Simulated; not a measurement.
Species: Cu+. Configuration: [Ar] 3d8 4p2 (not the ground configuration). All-electron calculation, non-relativistic Kohn-Sham, PBE, spin-polarised, spherical densities, point nucleus; open shells are filled with parallel spins first. Program: a radial shooting solver on a logarithmic mesh with Libxc functionals.

Local quantities along the radius. ELF = 1/(1 + alpha^2) is the electron localisation function; alpha = (tau - tau_W)/tau_unif compares the Pauli kinetic energy density with that of the uniform gas (summed over spins); -r V(r) is the screened charge that the Kohn-Sham potential of spin up presents (atomic units); 4 pi r^2 rho is in e/bohr; r v_xc is r times the local exchange-correlation potential of spin up (hartree bohr).

r (bohr)    ELF    alpha  -r V(r)  4 pi r^2 rho    r v_xc
0.002271  1.000  0.01590    28.78        0.9453  -0.08928
0.002981  1.000  0.01680    28.71         1.563   -0.1056
0.003913  1.000  0.01807    28.60         2.551   -0.1264
0.005177  1.000  0.01995    28.46         4.150   -0.1533
0.006795  0.999  0.02265    28.28         6.510   -0.1858
0.00892   0.999  0.02677    28.05         9.918   -0.2252
0.01171   0.999  0.03337    27.74         14.54   -0.2718
0.01537   0.998  0.04458    27.34         20.30   -0.3247
0.02017   0.996  0.06519    26.83         26.56   -0.3816
0.02648   0.989   0.1069    26.20         32.01   -0.4375
0.03475   0.961   0.2010    25.40         34.87   -0.4853
0.04598   0.837   0.4419    24.41         33.88   -0.5182
0.06036   0.513   0.9741    23.23         30.21   -0.5332
0.07922   0.291    1.562    21.84         27.90   -0.5422
0.104     0.384    1.266    20.27         30.88   -0.6220
0.1365    0.672   0.6982    18.53         37.52   -0.7705
0.1792    0.807   0.4885    16.58         39.65   -0.8689
0.2352    0.711   0.6382    14.48         31.77   -0.8701
0.3087    0.296    1.543    12.27         20.73   -0.7943
0.4084    0.262    1.679    10.02         17.92   -0.8466
0.5361    0.647   0.7389    7.936         21.69    -1.063
0.7036    0.778   0.5349    5.984         20.76    -1.157
0.9236    0.688   0.6740    4.428         13.32    -1.086
1.212     0.383    1.270    3.338         6.029   -0.9118
1.591     0.141    2.471    2.625         2.416   -0.7578
2.089     0.204    1.976    2.232         1.306   -0.7502
2.741     0.482    1.036    2.019        0.8841   -0.8038
3.627     0.514   0.9717    1.714        0.4406   -0.6493
4.761     0.264    1.671    1.512        0.1299   -0.4999
6.249     0.041    4.867    1.410       0.01934   -0.4083
8.203     0.001    26.86    1.199      0.001132   -0.1990

On this mesh the ELF has minima near r = 0.079, 0.35, 1.8 bohr, which separate the shells, and maxima near 0.18 (0.81), 0.70 (0.78), 3.1 (0.54).

Timing: the run behind this took 0.12 s of wall time on one thread (processor not recorded).
